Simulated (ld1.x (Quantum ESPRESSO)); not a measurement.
# Building the RRKJ potential for neodymium (PBEsol, scalar-relativistic).

```
Element                 : Nd (Z = 60)
Generator               : ld1.x (Quantum ESPRESSO) 7.5
Type                    : norm-conserving RRKJ (Kleinman–Bylander form)
Functional              : PBEsol
Relativity              : scalar-relativistic
Frozen core             : [Kr] 4d10 4f3
Valence charge          : 11
Reference configuration : 5s2 5p6 5d1 6s0 6p0 (charge +2)
Partial waves           : 5s (bound): rc 2.25 bohr; 5p (bound): rc 0.75 bohr; 5d (bound): rc 2.50 bohr
Local potential         : all-electron potential smoothed inside 2.00 bohr (lloc = -1)
Core correction         : Bessel-smoothed model core, default radius (core density twice the valence density)
rho0                    : 0.001
```

(1) Does this generation succeed?

## Answers

(1) No. ld1.x (Quantum ESPRESSO) 7.5 stopped with "run_pseudo: Errors in PS-KS equation": the pseudo-atom solver did not find the valence states with the expected number of nodes, which is the usual sign of a ghost state. The 5p radius of 0.75 bohr lies inside the outermost node of the all-electron wave at 0.77 bohr. Before that it printed "Warning: n=2, l=1 expected 0 nodes, found 1".

The calculation behind this lasted 1 s of wall time on one thread (processor not recorded).
